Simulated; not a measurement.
Reaction (atomization): `F[P+](F)(F)[Cu-][Br]` → Br• + Cu• + 3 F• + P•

Isolated molecules relaxed with PBE0-D4/def2-TZVP; ΔE leaves out vibrations. CBS: MP2 limit from def2 TZ/QZ plus the TZ coupled-cluster correction, frozen cores. This one scheme is used for every species, atoms too. For atomizations the MP2-based limit and the directly extrapolated one differ by several kJ/mol either way, and by 10 to 25 for some Ge, Se and Sn compounds, so smaller differences from it don't rank the levels. Functionals use def2-TZVPP. B3LYP here is the variant with VWN-RPA as its local correlation; programs differ in this. HSE06 is defined as in plane-wave codes. Open shells (•) are unrestricted, without spin–orbit coupling. Spin–orbit coupling would lower the free atoms: a little for F; clearly for Br. For Br outer-core shells are correlated without core-valence functions, so the limit isn't a true one: a few kJ/mol of doubt a bond, and 10 to 20 or more in all where bonds break to atoms. Scalar relativity is left out up to krypton. One conformer a species, not always the lowest.

`F[P+](F)(F)[Cu-][Br]`:

Cartesian coordinates in Å:
```
F -1.032 1.092 -1.300
P 0.130 0.327 -0.625
F 1.221 1.422 -0.661
F 0.595 -0.546 -1.814
Cu -0.257 -0.643 1.237
Br -0.656 -1.651 3.164
```

```tsv
level	ΔE (kJ/mol)	difference from CCSD(T)/CBS
LDA (SPW92)	2438.8	434.7
PBE-D4	2066.7	62.6
revPBE-D4	1968.9	-35.2
BLYP-D4	1995.7	-8.4
r2SCAN-D4	2026.6	22.5
B97M-V	1999.0	-5.1
PBE0-D4	1956.6	-47.5
B3LYP-D4	1947.8	-56.3
r2SCANh-D4	1982.7	-21.4
r2SCAN0-D4	1921.0	-83.1
BHLYP-D4	1823.5	-180.6
CAM-B3LYP-D4	1986.5	-17.6
ωB97X-V	2004.5	0.4
ωB97M-V	2001.8	-2.3
B2PLYP	1954.8	-49.3
PBE-QIDH	1950.0	-54.1
PBE	2049.6	45.5
revPBE	1923.5	-80.6
BLYP	1959.0	-45.1
PBE0	1942.1	-62.0
B3LYP	1919.9	-84.2
r2SCANh	1978.4	-25.7
HSE06	1944.3	-59.8
BHLYP	1799.2	-204.9
CAM-B3LYP	1971.4	-32.7
LC-ωPBE	1985.9	-18.2
RPA@PBE/def2-TZVPP	1737.3	-266.8
HF/def2-SVP	1137.3	-866.8
MP2/def2-SVP	1825.5	-178.6
CCSD/def2-SVP	1666.3	-337.8
CCSD(T)/def2-SVP	1707.1	-297.0
HF/def2-TZVPP	1246.1	-758.0
MP2/def2-TZVPP	2036.0	31.9
SCS-MP2/def2-TZVPP	1958.6	-45.5
CCSD/def2-TZVPP	1835.9	-168.2
CCSD(T)/def2-TZVPP	1900.3	-103.8
HF/def2-QZVPP	1258.7	-745.4
MP2/def2-QZVPP	2100.0	95.9
SCS-MP2/def2-QZVPP	2024.0	19.9
CCSD/CBS(def2)	1939.7	-64.4
CCSD(T)/CBS	2004.1	0
```

Largest T1 diagnostic among the species: 0.022.

The D4 term adds +27.9 kJ/mol with B3LYP and +14.5 kJ/mol with PBE0; it sums over pairs of atoms, weighted by their polarisabilities, and B3LYP, whose exchange is more repulsive, gets the larger term. In def2-TZVPP, CCSD(T) changes the Hartree–Fock value by +654.1 kJ/mol (the triples alone add +64.3 kJ/mol) and MP2 by +789.9 kJ/mol; breaking electron pairs costs correlation energy, which Hartree–Fock lacks. At CCSD(T), def2-SVP lies −297.0 kJ/mol from the extrapolated value and def2-TZVPP −103.8 kJ/mol: correlation converges slowly with the basis, and small sets miss more of it in the bonded molecule than in its fragments.

Wall times of runs on species here (6 atoms): revPBE-D4/def2-TZVPP single point, 2.2 s; LC-wPBE/def2-TZVPP single point, 3.3 s; CAM-B3LYP-D4/def2-TZVPP single point, 5.5 s; r2SCAN0-D4/def2-TZVPP single point, 8 s; wB97X-V/def2-TZVPP single point, 10 s; PBE0-D4/def2-TZVP vibrational analysis, 2.3 min. They ran on 4 threads of Arm Neoverse V2. The hosts were shared, and the program was a development build.
